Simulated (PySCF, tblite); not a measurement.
Parent: `[cH:1]1[cH:2][cH:3][c:4]2[cH:5][p:6][cH:7][cH:8][c:9]2[cH:10]1`, C9H7P.

Structures optimised with GFN2-xTB, isolated species. One conformer each, not checked by frequencies here.

| coordinate of the parent | value |
| --- | --- |
| C1–C2 | 1.403 Å |
| C2–C3 | 1.366 Å |
| C3–C4 | 1.415 Å |
| C4–C5 | 1.405 Å |
| C5–P6 | 1.711 Å |
| P6–C7 | 1.757 Å |
| C7–C8 | 1.360 Å |
| C8–C9 | 1.414 Å |
| C9–C10 | 1.410 Å |
| C1–C10 | 1.367 Å |
| C4–C9 | 1.421 Å |
| C2–C1–C10 | 120.0° |
| C1–C2–C3 | 120.2° |
| C2–C3–C4 | 121.3° |
| C3–C4–C5 | 119.8° |
| C3–C4–C9 | 118.4° |
| C5–C4–C9 | 121.9° |
| C4–C5–P6 | 127.1° |
| C5–P6–C7 | 99.9° |
| P6–C7–C8 | 125.3° |
| C7–C8–C9 | 124.7° |
| C8–C9–C10 | 120.0° |
| C4–C9–C8 | 121.2° |
| C4–C9–C10 | 118.8° |
| C1–C10–C9 | 121.3° |

Question: How does the shared frame change in `[SiH3:1][c:2]1[cH:3][p:4][cH:5][c:6]2[cH:7][cH:8][cH:9][cH:10][c:11]12`, C9H9PSi? Atoms pair as C1 = C9, C2 = C8, C3 = C7, C4 = C6, C5 = C5, P6 = P4, C7 = C3, C8 = C2, C9 = C11, C10 = C10 (parent first).

Answer: 
```tsv
parent	relative	value in the relative	change
C1–C2	C9–C8	1.402 Å	-0.001
C2–C3	C8–C7	1.365 Å	-0.001
C3–C4	C7–C6	1.415 Å	0.000
C4–C5	C6–C5	1.405 Å	0.000
C5–P6	C5–P4	1.709 Å	-0.002
P6–C7	P4–C3	1.755 Å	-0.002
C7–C8	C3–C2	1.369 Å	+0.009
C8–C9	C2–C11	1.424 Å	+0.010
C9–C10	C11–C10	1.410 Å	0.000
C1–C10	C9–C10	1.367 Å	0.000
C4–C9	C6–C11	1.423 Å	+0.002
C2–C1–C10	C8–C9–C10	120.1°	+0.1
C1–C2–C3	C9–C8–C7	119.7°	-0.5
C2–C3–C4	C8–C7–C6	121.6°	+0.3
C3–C4–C5	C7–C6–C5	118.6°	-1.2
C3–C4–C9	C7–C6–C11	118.9°	+0.5
C5–C4–C9	C5–C6–C11	122.6°	+0.7
C4–C5–P6	C6–C5–P4	126.6°	-0.5
C5–P6–C7	C5–P4–C3	99.5°	-0.4
P6–C7–C8	P4–C3–C2	127.6°	+2.3
C7–C8–C9	C3–C2–C11	121.8°	-2.9
C8–C9–C10	C2–C11–C10	120.3°	+0.3
C4–C9–C8	C6–C11–C2	122.0°	+0.8
C4–C9–C10	C6–C11–C10	117.7°	-1.1
C1–C10–C9	C9–C10–C11	122.1°	+0.8
```

Of the parent's bonds, C7–C8 and C8–C9 change most and about equally (+0.009 to +0.010 Å). Bonds of the relative outside the shared frame: Si1–C2 1.899 Å. Point group Cs → Cs.

Question: How does the shared frame change in `[Cl:1][c:2]1[p:3][cH:4][cH:5][c:6]2[cH:7][cH:8][cH:9][cH:10][c:11]12`, C9H6ClP? Atoms pair as C1 = C8, C2 = C9, C3 = C10, C4 = C11, C5 = C2, P6 = P3, C7 = C4, C8 = C5, C9 = C6, C10 = C7 (parent first).

Answer: 
```csv
parent,relative,value in the relative,change
C1–C2,C8–C9,1.401 Å,-0.002
C2–C3,C9–C10,1.366 Å,0.000
C3–C4,C10–C11,1.414 Å,-0.001
C4–C5,C11–C2,1.411 Å,+0.006
C5–P6,C2–P3,1.722 Å,+0.011
P6–C7,P3–C4,1.754 Å,-0.003
C7–C8,C4–C5,1.359 Å,-0.001
C8–C9,C5–C6,1.413 Å,-0.001
C9–C10,C6–C7,1.410 Å,0.000
C1–C10,C8–C7,1.367 Å,0.000
C4–C9,C11–C6,1.424 Å,+0.003
C2–C1–C10,C9–C8–C7,119.7°,-0.3
C1–C2–C3,C8–C9–C10,120.3°,+0.1
C2–C3–C4,C9–C10–C11,121.4°,+0.1
C3–C4–C5,C10–C11–C2,121.5°,+1.7
C3–C4–C9,C10–C11–C6,118.2°,-0.2
C5–C4–C9,C2–C11–C6,120.3°,-1.6
C4–C5–P6,C11–C2–P3,128.2°,+1.1
C5–P6–C7,C2–P3–C4,99.2°,-0.7
P6–C7–C8,P3–C4–C5,125.7°,+0.4
C7–C8–C9,C4–C5–C6,124.6°,-0.1
C8–C9–C10,C5–C6–C7,119.3°,-0.7
C4–C9–C8,C11–C6–C5,122.0°,+0.8
C4–C9–C10,C11–C6–C7,118.7°,-0.1
C1–C10–C9,C8–C7–C6,121.6°,+0.3
```

Of the parent's bonds, C5–P6 changes most (+0.011 Å). Bonds of the relative outside the shared frame: Cl1–C2 1.740 Å. Point group Cs → Cs.

Question: How does the shared frame change in `[CH3:1][c:2]1[p:3][cH:4][cH:5][c:6]2[cH:7][cH:8][cH:9][cH:10][c:11]12`, C10H9P? Atoms pair as C1 = C8, C2 = C9, C3 = C10, C4 = C11, C5 = C2, P6 = P3, C7 = C4, C8 = C5, C9 = C6, C10 = C7 (parent first).

Answer: 
| parent | relative | value in the relative | change |
| --- | --- | --- | --- |
| C1–C2 | C8–C9 | 1.401 Å | -0.002 |
| C2–C3 | C9–C10 | 1.366 Å | 0.000 |
| C3–C4 | C10–C11 | 1.417 Å | +0.002 |
| C4–C5 | C11–C2 | 1.416 Å | +0.011 |
| C5–P6 | C2–P3 | 1.725 Å | +0.014 |
| P6–C7 | P3–C4 | 1.752 Å | -0.005 |
| C7–C8 | C4–C5 | 1.358 Å | -0.002 |
| C8–C9 | C5–C6 | 1.413 Å | -0.001 |
| C9–C10 | C6–C7 | 1.410 Å | 0.000 |
| C1–C10 | C8–C7 | 1.366 Å | -0.001 |
| C4–C9 | C11–C6 | 1.424 Å | +0.003 |
| C2–C1–C10 | C9–C8–C7 | 119.5° | -0.5 |
| C1–C2–C3 | C8–C9–C10 | 120.4° | +0.2 |
| C2–C3–C4 | C9–C10–C11 | 121.9° | +0.6 |
| C3–C4–C5 | C10–C11–C2 | 120.6° | +0.8 |
| C3–C4–C9 | C10–C11–C6 | 117.4° | -1.0 |
| C5–C4–C9 | C2–C11–C6 | 122.1° | +0.2 |
| C4–C5–P6 | C11–C2–P3 | 125.2° | -1.9 |
| C5–P6–C7 | C2–P3–C4 | 101.3° | +1.4 |
| P6–C7–C8 | P3–C4–C5 | 124.9° | -0.4 |
| C7–C8–C9 | C4–C5–C6 | 124.4° | -0.3 |
| C8–C9–C10 | C5–C6–C7 | 118.7° | -1.3 |
| C4–C9–C8 | C11–C6–C5 | 122.1° | +0.9 |
| C4–C9–C10 | C11–C6–C7 | 119.3° | +0.5 |
| C1–C10–C9 | C8–C7–C6 | 121.6° | +0.3 |

Of the parent's bonds, C5–P6 changes most (+0.014 Å). Bonds of the relative outside the shared frame: C1–C2 1.505 Å. Point group Cs → Cs.

Question: How does the shared frame change in `[CH:1]#[C:2][c:3]1[cH:4][p:5][cH:6][c:7]2[cH:8][cH:9][cH:10][cH:11][c:12]12`, C11H7P? Atoms pair as C1 = C10, C2 = C9, C3 = C8, C4 = C7, C5 = C6, P6 = P5, C7 = C4, C8 = C3, C9 = C12, C10 = C11 (parent first).

Answer: 
```json
{"parent": "C1–C2", "relative": "C10–C9", "value in the relative": "1.402 Å", "change": "-0.001"}
{"parent": "C2–C3", "relative": "C9–C8", "value in the relative": "1.366 Å", "change": "0.000"}
{"parent": "C3–C4", "relative": "C8–C7", "value in the relative": "1.415 Å", "change": "0.000"}
{"parent": "C4–C5", "relative": "C7–C6", "value in the relative": "1.406 Å", "change": "+0.001"}
{"parent": "C5–P6", "relative": "C6–P5", "value in the relative": "1.712 Å", "change": "+0.001"}
{"parent": "P6–C7", "relative": "P5–C4", "value in the relative": "1.750 Å", "change": "-0.007"}
{"parent": "C7–C8", "relative": "C4–C3", "value in the relative": "1.373 Å", "change": "+0.013"}
{"parent": "C8–C9", "relative": "C3–C12", "value in the relative": "1.426 Å", "change": "+0.012"}
{"parent": "C9–C10", "relative": "C12–C11", "value in the relative": "1.409 Å", "change": "-0.001"}
{"parent": "C1–C10", "relative": "C10–C11", "value in the relative": "1.368 Å", "change": "+0.001"}
{"parent": "C4–C9", "relative": "C7–C12", "value in the relative": "1.420 Å", "change": "-0.001"}
{"parent": "C2–C1–C10", "relative": "C9–C10–C11", "value in the relative": "120.1°", "change": "+0.1"}
{"parent": "C1–C2–C3", "relative": "C10–C9–C8", "value in the relative": "120.0°", "change": "-0.2"}
{"parent": "C2–C3–C4", "relative": "C9–C8–C7", "value in the relative": "121.5°", "change": "+0.2"}
{"parent": "C3–C4–C5", "relative": "C8–C7–C6", "value in the relative": "119.2°", "change": "-0.6"}
{"parent": "C3–C4–C9", "relative": "C8–C7–C12", "value in the relative": "118.3°", "change": "-0.1"}
{"parent": "C5–C4–C9", "relative": "C6–C7–C12", "value in the relative": "122.5°", "change": "+0.6"}
{"parent": "C4–C5–P6", "relative": "C7–C6–P5", "value in the relative": "127.0°", "change": "-0.1"}
{"parent": "C5–P6–C7", "relative": "C6–P5–C4", "value in the relative": "99.9°", "change": "0.0"}
{"parent": "P6–C7–C8", "relative": "P5–C4–C3", "value in the relative": "125.9°", "change": "+0.6"}
{"parent": "C7–C8–C9", "relative": "C4–C3–C12", "value in the relative": "123.9°", "change": "-0.8"}
{"parent": "C8–C9–C10", "relative": "C3–C12–C11", "value in the relative": "120.3°", "change": "+0.3"}
{"parent": "C4–C9–C8", "relative": "C7–C12–C3", "value in the relative": "120.9°", "change": "-0.3"}
{"parent": "C4–C9–C10", "relative": "C7–C12–C11", "value in the relative": "118.9°", "change": "+0.1"}
{"parent": "C1–C10–C9", "relative": "C10–C11–C12", "value in the relative": "121.3°", "change": "0.0"}
```

Of the parent's bonds, C7–C8 and C8–C9 change most and about equally (+0.012 to +0.013 Å). Bonds of the relative outside the shared frame: C1≡C2 1.201, C2–C3 1.418 Å. Point group Cs → Cs.

Question: How does the shared frame change in `[CH3:1][c:2]1[cH:3][p:4][cH:5][c:6]2[cH:7][cH:8][cH:9][cH:10][c:11]12`, C10H9P? Atoms pair as C1 = C9, C2 = C8, C3 = C7, C4 = C6, C5 = C5, P6 = P4, C7 = C3, C8 = C2, C9 = C11, C10 = C10 (parent first).

Answer: 
```
   parent    relative  value in the relative  change
    C1–C2       C9–C8                1.401 Å  -0.002
    C2–C3       C8–C7                1.365 Å  -0.001
    C3–C4       C7–C6                1.415 Å   0.000
    C4–C5       C6–C5                1.406 Å  +0.001
    C5–P6       C5–P4                1.708 Å  -0.003
    P6–C7       P4–C3                1.753 Å  -0.004
    C7–C8       C3–C2                1.366 Å  +0.006
    C8–C9      C2–C11                1.427 Å  +0.013
   C9–C10     C11–C10                1.412 Å  +0.002
   C1–C10      C9–C10                1.368 Å  +0.001
    C4–C9      C6–C11                1.423 Å  +0.002
C2–C1–C10   C8–C9–C10                 120.3°    +0.3
 C1–C2–C3    C9–C8–C7                 119.6°    -0.6
 C2–C3–C4    C8–C7–C6                 121.6°    +0.3
 C3–C4–C5    C7–C6–C5                 118.3°    -1.5
 C3–C4–C9   C7–C6–C11                 118.9°    +0.5
 C5–C4–C9   C5–C6–C11                 122.8°    +0.9
 C4–C5–P6    C6–C5–P4                 126.6°    -0.5
 C5–P6–C7    C5–P4–C3                  99.5°    -0.4
 P6–C7–C8    P4–C3–C2                 127.2°    +1.9
 C7–C8–C9   C3–C2–C11                 122.6°    -2.1
C8–C9–C10  C2–C11–C10                 121.0°    +1.0
 C4–C9–C8   C6–C11–C2                 121.2°     0.0
C4–C9–C10  C6–C11–C10                 117.8°    -1.0
C1–C10–C9  C9–C10–C11                 121.9°    +0.6
```

Of the parent's bonds, C8–C9 changes most (+0.013 Å). Bonds of the relative outside the shared frame: C1–C2 1.503 Å. Point group Cs → Cs.

The numbers are calculated, not measured.
